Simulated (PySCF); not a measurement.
An unknown shows these calculated signals:

1H NMR (500 MHz, computed): δ 5.55 (m, 2H), 4.51 (s, 3H), 3.45 (s, 2H).

13C{1H} NMR (computed): δ 180.7 (C), 132.4 (C), 123.0 (C), 119.0 (C), 21.8 (CH2).

Isolated molecule, averaged over atoms made equivalent by symmetry, fast rotation or ring inversion, single conformer, no relativistic terms. NMR shieldings at PBE0/pcSseg-1/GIAO; GFN2-xTB structure; PySCF 2.14.0 with density-fitted response routines.

Chemical shifts δ = σref − σ; 1H (σ = 31.72 ppm), 13C (σ = 186.93 ppm) against TMS, all at this level.

Which of these does the molecule contain: a Si–H bond, a nitrile, a benzene ring, a methoxy group, a non-aromatic C=C double bond, a tert-butyl group?

Answers


- A Si–H bond: yes (δH 5.55 (m)).
- A nitrile: yes (δC 119.0).
- A benzene ring: no.
- A methoxy group: no.
- A non-aromatic C=C double bond: yes.
- A tert-butyl group: no.

The data belong to SMILES [SiH2](/C(CC#N)=C(/[SiH3])C#N)F, C₅H₇FN₂Si₂; they needn't prove each group on their own.

Carbon signals by region: 1 in the far downfield region (above 160 ppm), 3 in the sp2 and nitrile region (100–160 ppm), 1 below 50 ppm. Above 160 ppm: 180.7, fully substituted alkene carbon.

Splittings by 19F in the carbon and heteronuclear signals aren't shown, as no couplings were computed. Shifts are as computed. Against solution values, carbons near 30 ppm lie about +3 ppm off and those near 130 ppm about +5 ppm. Of 1309 compounds with measured shifts, 239 miss one by over three times the rms of a fit or turn the order of signals round; such compounds aren't used in these exercises. Multiplicities follow the n + 1 count of equivalent neighbours, as no J values were calculated; m marks all less simple cases, F and P coupling included.

The PBE0/pcSseg-1 NMR shielding run behind this (17 atoms in its input) needed 79 s of wall time on one thread of Arm Neoverse N1, with a peak memory of 0.91 GiB. The host was shared with other jobs, which can slow a run.
